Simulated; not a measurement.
Reactions of CH₆OSSiSn, SMILES `C[S][Sn][O][SiH3]`.

Calculated with an electronic-structure code (gas phase, PBE0-D4/def2-TZVP geometries, no zero-point term in ΔE). CCSD(T)/CBS adds triple-zeta CCSD(T) − MP2 to the extrapolated MP2 energy (def2 sets, frozen cores). def2 core potentials past Kr. For Ga, Hf, Sn outer-core shells are correlated without core-valence functions, which leaves a few kJ/mol of doubt a bond. Scalar relativity is left out up to krypton. Each species was taken in one conformer, which may not be the lowest.

Question: Order these by ΔE at CCSD(T)/CBS, lowest first. (Estimate.)
A. `C[S][Sn][O][SiH3]` + `C[O][Hf]([NH2])([OH])[OH]` → `C[O][Hf]([NH2])([OH])[O][SiH3]` + `C[S][Sn][OH]`
B. `C[S][Sn][O][SiH3]` + `O[BH][AlH2]` → `[AlH2][BH]O[SiH3]` + `C[S][Sn][OH]`
C. `C[S][Sn][O][SiH3]` + `N[SiH](N)N` → `N[SiH](N)N[SiH3]` + `C[S][Sn][OH]`
D. `C[S][Sn][O][SiH3]` + `[OH][Ga]([OH])[Cl]` → `[OH][Ga]([Cl])[O][SiH3]` + `C[S][Sn][OH]`

Answer: A (-2.3 kcal/mol), D (+2.5 kcal/mol), B (+6.7 kcal/mol), C (+12.8 kcal/mol).

Largest T1 diagnostic: 0.016, for `C[S][Sn][OH]`.

Wall times of runs on species here: PBE0-D4/def2-TZVP vibrational analysis (7 runs), 17 s to 2.5 min each. They ran on 2 to 4 threads of various AMD EPYC, Arm Neoverse and Intel Xeon processors (where recorded), plus one NVIDIA H100 GPU for 2 of the runs. Some shared hosts and GPUs; development build.
